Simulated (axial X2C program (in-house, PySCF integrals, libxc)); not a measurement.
Outer orbitals of SgCl⁺ at 2.178 Å, HF

Calculated with an axial X2C code built on PySCF integrals. Spin-free means the one-electron spin-free X2C Hamiltonian; two-component (2c) means X2C with spin–orbit coupling and atomic mean-field two-electron Coulomb and Gaunt terms, so the difference of the two also holds small scalar two-electron terms. Basis: Sg dyall-v3z [15s16p12d9f2g], Cl dyall-v3z [8s7p2d1f] (cores contracted in-house); Gaussian nuclei, density fitting, unrestricted open shells. Masses: Sg 269 u (mass number), Cl 34.969 u.

The distance is close to the 2c PBE0 minimum; the highest filled and lowest empty levels are listed.

Spin-free orbitals, state M_S = 2, Λ = 1 (beyond evenly filled blocks: σα, π+α, δ+α, δ-α) (Löwdin shares):

```tsv
symmetry	occupied	ε (eV)	atomic character
σα	yes	-20.73	70% Cl p, 11% Sg d, 10% Sg s
σβ	yes	-20.51	75% Cl p, 11% Sg d, 6% Sg s
π+α	yes	-20.03	59% Cl p, 34% Sg d, 3% Sg f
π-β	yes	-18.97	77% Cl p, 11% Sg d, 6% Sg f
π+β	yes	-18.97	77% Cl p, 11% Sg d, 6% Sg f
π-α	yes	-18.84	71% Cl p, 17% Sg d, 5% Sg f
σα	yes	-17.19	60% Sg s, 33% Sg d, 3% Sg p
δ+α	yes	-16.72	100% Sg d
δ-α	yes	-16.28	100% Sg d
π+α	yes	-15.13	64% Sg d, 23% Cl p, 7% Sg p
π-α	no	-5.95	71% Sg d, 17% Sg p, 7% Cl p
σβ	no	-5.90	78% Sg s, 14% Sg p, 4% Sg d
σα	no	-5.46	45% Sg p, 34% Sg d, 10% Sg s
π+α	no	-3.96	87% Sg p, 4% Sg d, 3% Cl p
```

The lowest two-component determinant found has another configuration (Ω = 0 (closed shell)), so the levels differ by more than spin–orbit coupling. Its spinors:

```tsv
ω	occupied	ε (eV)	atomic character	λ mixture
1/2	yes	-21.16	71% Cl p, 13% Sg d, 6% Sg s	99% σ, 1% π
1/2	yes	-19.53	72% Cl p, 15% Sg d, 5% Sg f	99% π, 1% σ
3/2	yes	-19.53	71% Cl p, 18% Sg d, 5% Sg f	97% π, 3% δ
3/2	yes	-16.06	92% Sg d, 6% Cl p	82% δ, 18% π
1/2	yes	-15.48	60% Sg s, 31% Sg d, 5% Cl p	92% σ, 8% π
1/2	no	-6.47	42% Sg d, 39% Sg p, 11% Sg s	52% π, 48% σ
1/2	no	-4.74	64% Sg d, 24% Sg p, 6% Cl p	53% σ, 47% π
3/2	no	-4.59	76% Sg d, 15% Sg p, 4% Cl p	86% π, 14% δ
5/2	no	-4.28	99% Sg d	100% δ
```

One partner of each degenerate Kramers or spin pair is listed.

Task: How does the gap between the highest filled and lowest empty level change from the spin-free to the 2c table?

Result: From 9.18 to 9.01 eV at HF, a change of -0.17 eV.

Mulliken charges and populations of the two-component result (they depend on the basis, above all on diffuse functions):

Sg 0.95 e (s 13.56 p 30.15 d 33.25 f 28.07 g 0.02), Cl 0.05 e (s 5.93 p 10.96 d 0.05).

Occupations by symmetry block were frozen at the best pattern of an incomplete PBE0 search. Other states lie close and PBE0, whose exact exchange favours high spin, may order them wrongly; the determinant shown need not be the ground state. The nearest other spin-free determinant of the search, M_S = 1, Λ = 0, lies 0.07 eV up at the distance of the search. The 2c shell is closed although the spin-free state is open, so other pairings can mix in.

Timing: 3 timed runs behind this (inputs of 2 atoms) took 11 s to 2.6 min of wall time each, on one thread of Arm Neoverse N1. The hosts were shared, so the times are rough.
